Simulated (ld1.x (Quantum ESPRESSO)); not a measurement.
## Scattering properties, TM potential for Se (Z = 34)

```
Element                 : Se
Generator               : ld1.x (Quantum ESPRESSO) 7.5
Type                    : norm-conserving Troullier–Martins (Kleinman–Bylander form)
Functional              : PBE
Relativity              : scalar-relativistic
Frozen core             : [Ar]
Valence charge          : 16
Reference configuration : 3d10 4s2 4p4
Partial waves           : 4p (bound): rc 2.05 bohr; 3d (bound): rc 0.80 bohr; 4s (bound): rc 1.10 bohr
Local potential         : the s channel
Core correction         : Bessel-smoothed model core inside 0.60 bohr
```

The phase is arctan(r·u′/u) with u = r·R(r), unwrapped; energies in Ry, scanned from -6 to 5 Ry. A pole is an energy at which the radial function vanishes at the test radius. The pseudo phase is shifted by a multiple of π to meet the all-electron one at the reference energy, and phase errors are pseudo minus all-electron; the curves can meet again beyond the range given. Levels narrower than the energy grid can be missing from the lists of poles.

**Question.** For each channel, where are the poles, and over which energies does the pseudopotential scatter like the atom?

**Answer.**

| channel | radius (bohr) | reference energy (Ry) | poles, all-electron | poles, pseudo | unbroken range about the reference energy with phases within 0.05 rad | phase error 1 Ry above the reference energy (rad) |
| --- | --- | --- | --- | --- | --- | --- |
| s | 2.24 | -1.27 | -0.00 | -0.04, 4.00 | below 1.5 | -0.004 |
| p | 2.24 | -0.48 | 1.43 | 1.53 | below 3.5 | +0.006 |
| d | 2.24 | -3.90 | -3.88, 3.90 | -3.88, 4.94 | below 0.0 | +0.002 |

Note: ghost state, extra bound levels that the all-electron valence spectrum of the same l lacks: p at -90.3 eV. A true bound ghost makes a file unfit for plane-wave use.

Phases in the d channel:

```json
{"E (Ry)": "-6.00", "all-electron": "1.387", "pseudo": "1.387"}
{"E (Ry)": "-5.48", "all-electron": "1.378", "pseudo": "1.378"}
{"E (Ry)": "-4.96", "all-electron": "1.366", "pseudo": "1.367"}
{"E (Ry)": "-4.44", "all-electron": "1.349", "pseudo": "1.349"}
{"E (Ry)": "-3.92", "all-electron": "-0.170", "pseudo": "-0.179"}
{"E (Ry)": "-3.40", "all-electron": "-1.794", "pseudo": "-1.792"}
{"E (Ry)": "-2.88", "all-electron": "-1.819", "pseudo": "-1.818"}
{"E (Ry)": "-2.36", "all-electron": "-1.845", "pseudo": "-1.843"}
{"E (Ry)": "-1.84", "all-electron": "-1.878", "pseudo": "-1.874"}
{"E (Ry)": "-1.32", "all-electron": "-1.922", "pseudo": "-1.914"}
{"E (Ry)": "-0.80", "all-electron": "-1.986", "pseudo": "-1.973"}
{"E (Ry)": "-0.28", "all-electron": "-2.093", "pseudo": "-2.063"}
{"E (Ry)": "0.24", "all-electron": "-2.298", "pseudo": "-2.222"}
{"E (Ry)": "0.76", "all-electron": "-2.778", "pseudo": "-2.550"}
{"E (Ry)": "1.28", "all-electron": "-3.653", "pseudo": "-3.234"}
{"E (Ry)": "1.80", "all-electron": "-4.216", "pseudo": "-3.946"}
{"E (Ry)": "2.32", "all-electron": "-4.455", "pseudo": "-4.298"}
{"E (Ry)": "2.84", "all-electron": "-4.578", "pseudo": "-4.468"}
{"E (Ry)": "3.36", "all-electron": "-4.655", "pseudo": "-4.565"}
{"E (Ry)": "3.88", "all-electron": "-4.710", "pseudo": "-4.628"}
{"E (Ry)": "4.40", "all-electron": "-4.756", "pseudo": "-4.675"}
{"E (Ry)": "4.92", "all-electron": "-4.799", "pseudo": "-4.711"}
```

The run behind this took 3.9 s (wall time) on one thread (processor not recorded).
